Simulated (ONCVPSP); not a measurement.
Scattering properties, ONCV potential for Ni (Z = 28)

* Element: nickel
* Generator: ONCVPSP 4.0.1
* Type: optimised norm-conserving Vanderbilt (ONCV)
* Functional: PBE
* Relativity: scalar-relativistic
* Frozen core: [Ne]
* Valence charge: 18
* Reference configuration: 3s2 3p6 3d8 4s1.75 4p0.25
* Partial waves: 3s+4s: rc 1.10 bohr, ncon 4, nbas 8, qcut 13.7 1/bohr, 3 projectors, debl 2.6 Ha; 3p+4p: rc 1.40 bohr, ncon 4, nbas 8, qcut 11.9 1/bohr, 2 projectors; 3d: rc 1.70 bohr, ncon 4, nbas 9, qcut 7.6 1/bohr, 3 projectors, debl 1.9 Ha
* Local potential: polynomial inside 0.75 bohr (lpopt 3, dvloc0 4 Ha)
* Core correction: none

The phase is arctan(r·R′/R) of the radial function R(r), unwrapped; energies in Ha, scanned from -6 to 5 Ha. A pole is an energy at which the radial function vanishes at the test radius. The pseudo phase is shifted by a multiple of π to meet the all-electron one at the reference energy, and phase errors are pseudo minus all-electron; the curves can meet again beyond the range given. Levels narrower than the energy grid can be missing from the lists of poles.

```tsv
channel	radius (bohr)	reference energy (Ha)	poles, all-electron	poles, pseudo	unbroken range about the reference energy with phases within 0.05 rad	phase error 1 Ha above the reference energy (rad)
s	1.12	-0.22	-2.73	-2.73	the whole range	+0.000
p	1.42	-0.05	-2.24	-2.24	the whole range	+0.000
d	1.73	-0.35	-0.06	-0.06	the whole range	-0.000
```

Phases in the p channel:

```json
{"E (Ha)": "-5.96", "all-electron": "1.263", "pseudo": "1.263"}
{"E (Ha)": "-5.68", "all-electron": "1.247", "pseudo": "1.247"}
{"E (Ha)": "-5.40", "all-electron": "1.229", "pseudo": "1.229"}
{"E (Ha)": "-5.12", "all-electron": "1.206", "pseudo": "1.206"}
{"E (Ha)": "-4.84", "all-electron": "1.177", "pseudo": "1.177"}
{"E (Ha)": "-4.56", "all-electron": "1.140", "pseudo": "1.140"}
{"E (Ha)": "-4.28", "all-electron": "1.088", "pseudo": "1.088"}
{"E (Ha)": "-4.00", "all-electron": "1.009", "pseudo": "1.009"}
{"E (Ha)": "-3.72", "all-electron": "0.875", "pseudo": "0.875"}
{"E (Ha)": "-3.44", "all-electron": "0.596", "pseudo": "0.596"}
{"E (Ha)": "-3.16", "all-electron": "-0.082", "pseudo": "-0.082"}
{"E (Ha)": "-2.88", "all-electron": "-0.948", "pseudo": "-0.948"}
{"E (Ha)": "-2.60", "all-electron": "-1.354", "pseudo": "-1.354"}
{"E (Ha)": "-2.32", "all-electron": "-1.536", "pseudo": "-1.536"}
{"E (Ha)": "-2.04", "all-electron": "-1.641", "pseudo": "-1.641"}
{"E (Ha)": "-1.76", "all-electron": "-1.713", "pseudo": "-1.713"}
{"E (Ha)": "-1.48", "all-electron": "-1.770", "pseudo": "-1.770"}
{"E (Ha)": "-1.20", "all-electron": "-1.821", "pseudo": "-1.821"}
{"E (Ha)": "-0.92", "all-electron": "-1.871", "pseudo": "-1.871"}
{"E (Ha)": "-0.64", "all-electron": "-1.922", "pseudo": "-1.922"}
{"E (Ha)": "-0.36", "all-electron": "-1.978", "pseudo": "-1.978"}
{"E (Ha)": "-0.08", "all-electron": "-2.043", "pseudo": "-2.043"}
{"E (Ha)": "0.20", "all-electron": "-2.122", "pseudo": "-2.122"}
{"E (Ha)": "0.48", "all-electron": "-2.221", "pseudo": "-2.221"}
{"E (Ha)": "0.76", "all-electron": "-2.350", "pseudo": "-2.350"}
{"E (Ha)": "1.04", "all-electron": "-2.524", "pseudo": "-2.524"}
{"E (Ha)": "1.32", "all-electron": "-2.754", "pseudo": "-2.754"}
{"E (Ha)": "1.60", "all-electron": "-3.041", "pseudo": "-3.041"}
{"E (Ha)": "1.88", "all-electron": "-3.355", "pseudo": "-3.355"}
{"E (Ha)": "2.16", "all-electron": "-3.641", "pseudo": "-3.641"}
{"E (Ha)": "2.44", "all-electron": "-3.870", "pseudo": "-3.870"}
{"E (Ha)": "2.72", "all-electron": "-4.041", "pseudo": "-4.041"}
{"E (Ha)": "3.00", "all-electron": "-4.167", "pseudo": "-4.167"}
{"E (Ha)": "3.28", "all-electron": "-4.262", "pseudo": "-4.262"}
{"E (Ha)": "3.56", "all-electron": "-4.335", "pseudo": "-4.336"}
{"E (Ha)": "3.84", "all-electron": "-4.393", "pseudo": "-4.394"}
{"E (Ha)": "4.12", "all-electron": "-4.440", "pseudo": "-4.440"}
{"E (Ha)": "4.40", "all-electron": "-4.479", "pseudo": "-4.479"}
{"E (Ha)": "4.68", "all-electron": "-4.512", "pseudo": "-4.512"}
{"E (Ha)": "4.96", "all-electron": "-4.540", "pseudo": "-4.540"}
```

Cost: the ONCVPSP run behind this took 7.9 s (wall time) on one thread (processor not recorded).
